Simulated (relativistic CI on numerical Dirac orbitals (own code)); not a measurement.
Energy levels of Cn20+

Calculated at this level of theory: Dirac-Coulomb-Breit CI, KLI orbitals optimised for each configuration, model QED, unscaled Slater integrals (own radial code, finite nucleus).

Configuration list (outside the closed core [Xe] 4f14 5d10 6p6): 5f⁶6s², 5f⁸, 5f⁷6s, 5f⁷7s, 5f⁴6s²7s², 5f⁶7s². Levels of other configurations are missing.

The lowest level is 5f⁶6s² ⁵D0, with 41 % of that term; Hund's rules for 5f⁶6s² give ⁷F with J = 0, of which the calculation keeps J, while another term leads.

| No. | Configuration | Term | J | E (eV) | % | Next component (%) | Landé g | jj configuration (%) |
| --- | --- | --- | --- | --- | --- | --- | --- | --- |
| 1 | 5f⁶6s² | ⁵D | 0 | 0.0000 | 41 | 40 ³P |  | 5f5/2^6 (95) |
| 2 | 5f⁶6s² | ⁵D | 1 | 5.3650 | 52 | 32 ⁷F | 1.497 | 5f5/2^5 5f7/2 (94) |
| 3 | 5f⁶6s² | ⁷F | 2 | 8.3679 | 39 | 29 ⁵D | 1.341 | 5f5/2^5 5f7/2 (66) |
| 4 | 5f⁶6s² | ³H | 6 | 9.3903 | 20 | 18 ³K | 1.066 | 5f5/2^5 5f7/2 (94) |
| 5 | 5f⁶6s² | ⁷F | 3 | 9.8793 | 32 | 13 ⁵D | 1.250 | 5f5/2^5 5f7/2 (68) |
| 6 | 5f⁶6s² | ⁷F | 4 | 10.9166 | 25 | 17 ⁵G | 1.213 | 5f5/2^5 5f7/2 (67) |
| 7 | 5f⁶6s² | ⁵G | 5 | 11.2591 | 20 | 17 ⁷F | 1.175 | 5f5/2^5 5f7/2 (70) |
| 8 | 5f⁶6s² | ⁷F | 0 | 12.2102 | 60 | 24 ³P |  | 5f5/2^4 5f7/2^2 (88) |
| 9 | 5f⁶6s² | ³F | 2 | 13.6080 | 22 | 18 ⁷F | 1.114 | 5f5/2^4 5f7/2^2 (68) |
| 10 | 5f⁶6s² | ⁵G | 6 | 14.3456 | 26 | 23 ⁵L | 1.108 | 5f5/2^4 5f7/2^2 (89) |
| 11 | 5f⁶6s² | ⁷F | 3 | 14.6288 | 33 | 24 ³G | 1.098 | 5f5/2^4 5f7/2^2 (56) |
| 12 | 5f⁶6s² | ⁷F | 1 | 15.0751 | 36 | 22 ³P | 1.227 | 5f5/2^4 5f7/2^2 (75) |
| 13 | 5f⁶6s² | ⁷F | 4 | 15.5841 | 34 | 24 ³H | 1.096 | 5f5/2^4 5f7/2^2 (54) |
| 14 | 5f⁶6s² | ⁷F | 5 | 15.9284 | 31 | 22 ³I | 1.086 | 5f5/2^4 5f7/2^2 (61) |
| 15 | 5f⁶6s² | ⁵L | 7 | 15.9799 | 33 | 27 ³K | 1.034 | 5f5/2^4 5f7/2^2 (97) |
| 16 | 5f⁶6s² | ⁵D | 2 | 16.7791 | 33 | 20 ⁵F | 1.125 | 5f5/2^4 5f7/2^2 (86) |
| 17 | 5f⁶6s² | ³H | 5 | 17.0180 | 19 | 17 ³I | 1.051 | 5f5/2^4 5f7/2^2 (90) |
| 18 | 5f⁶6s² | ³M | 10 | 17.3307 | 33 | 21 ¹N | 1.049 | 5f5/2^4 5f7/2^2 (96) |
| 19 | 5f⁶6s² | ⁵L | 8 | 17.5209 | 24 | 22 ³K | 1.038 | 5f5/2^4 5f7/2^2 (91) |
| 20 | 5f⁶6s² | ³F | 3 | 17.5460 | 20 | 18 ⁵G | 1.053 | 5f5/2^4 5f7/2^2 (85) |
| 21 | 5f⁶6s² | ⁵H | 4 | 17.6965 | 26 | 16 ⁵G | 1.030 | 5f5/2^4 5f7/2^2 (84) |
| 22 | 5f⁶6s² | ⁵G | 2 | 17.8886 | 30 | 18 ³P | 1.111 | 5f5/2^4 5f7/2^2 (86) |
| 23 | 5f⁶6s² | ⁵H | 6 | 18.2484 | 15 | 13 ³H | 1.074 | 5f5/2^4 5f7/2^2 (74) |
| 24 | 5f⁶6s² | ³M | 9 | 18.5059 | 28 | 24 ⁵L | 1.055 | 5f5/2^4 5f7/2^2 (87) |
| 25 | 5f⁶6s² | ³G | 4 | 18.6362 | 21 | 18 ⁵H | 1.027 | 5f5/2^4 5f7/2^2 (93) |
| 26 | 5f⁶6s² | ⁵G | 3 | 18.7607 | 19 | 16 ⁵H | 1.066 | 5f5/2^4 5f7/2^2 (84) |
| 27 | 5f⁶6s² | ³H | 5 | 18.8708 | 24 | 21 ⁵I | 1.067 | 5f5/2^4 5f7/2^2 (91) |
| 28 | 5f⁶6s² | ⁵K | 6 | 19.1340 | 20 | 19 ³I | 1.067 | 5f5/2^4 5f7/2^2 (88) |
| 29 | 5f⁶6s² | ³K | 7 | 19.3984 | 23 | 17 ⁵I | 1.046 | 5f5/2^4 5f7/2^2 (82) |
| 30 | 5f⁶6s² | ³I | 6 | 19.5999 | 19 | 19 ⁵I | 1.057 | 5f5/2^4 5f7/2^2 (92) |
| 31 | 5f⁶6s² | ³L | 8 | 19.7680 | 26 | 23 ⁵K | 1.037 | 5f5/2^4 5f7/2^2 (89) |
| 32 | 5f⁶6s² | ³H | 4 | 19.9269 | 24 | 21 ³G | 0.994 | 5f5/2^4 5f7/2^2 (82) |
| 33 | 5f⁶6s² | ⁵D | 0 | 20.1536 | 66 | 16 ³P |  | 5f5/2^4 5f7/2^2 (52) |
| 34 | 5f⁶6s² | ⁵K | 5 | 20.6735 | 20 | 18 ⁵H | 1.022 | 5f5/2^4 5f7/2^2 (61) |
| 35 | 5f⁶6s² | ⁵H | 7 | 20.7120 | 20 | 19 ³I | 1.095 | 5f5/2^4 5f7/2^2 (73) |
| 36 | 5f⁶6s² | ⁵G | 3 | 20.8044 | 21 | 17 ³G | 1.094 | 5f5/2^4 5f7/2^2 (53) |
| 37 | 5f⁶6s² | ⁵G | 2 | 20.8403 | 36 | 19 ³F | 0.890 | 5f5/2^4 5f7/2^2 (77) |
| 38 | 5f⁶6s² | ⁵F | 1 | 21.4132 | 28 | 27 ³D | 0.854 | 5f5/2^3 5f7/2^3 (74) |
| 39 | 5f⁶6s² | ³F | 4 | 21.5543 | 29 | 16 ⁷F | 1.144 | 5f5/2^4 5f7/2^2 (52) |
| 40 | 5f⁶6s² | ⁷F | 6 | 21.5660 | 21 | 20 ³H | 1.100 | 5f5/2^3 5f7/2^3 (64) |
| 41 | 5f⁶6s² | ³K | 8 | 21.7521 | 34 | 31 ⁵I | 1.122 | 5f5/2^4 5f7/2^2 (58) |
| 42 | 5f⁶6s² | ³F | 3 | 21.8916 | 27 | 22 ⁵F | 1.092 | 5f5/2^3 5f7/2^3 (57) |
| 43 | 5f⁶6s² | ³F | 4 | 22.5060 | 24 | 20 ⁵F | 1.198 | 5f5/2^4 5f7/2^2 (80) |
| 44 | 5f⁶6s² | ⁵G | 2 | 22.5147 | 29 | 17 ⁵D | 1.017 | 5f5/2^3 5f7/2^3 (68) |
| 45 | 5f⁶6s² | ³H | 5 | 22.5673 | 23 | 21 ³G | 1.137 | 5f5/2^4 5f7/2^2 (55) |

Energies count from the lowest computed level. Filled j subshells are mostly left out of the jj labels.

The mean weight of the leading LS term, summed over parents, in these 45 levels is 29 %, and that of the leading jj configuration (from the same eigenvectors) 77 %, so jj coupling describes them better and the LS labels are nominal.

At this charge energies of transitions that change n are usually good to better than 1 %, and those within a shell (Δn = 0) to a few per cent. Terms inside the open d or f shell come out 10 to 20 % too wide with unscaled integrals.

LS names give the leading component of a level, which can be under half, so a name can repeat, a term be missing and a line seem to break the LS rules.

The run behind this needed 1.7 s on one thread (processor not recorded).
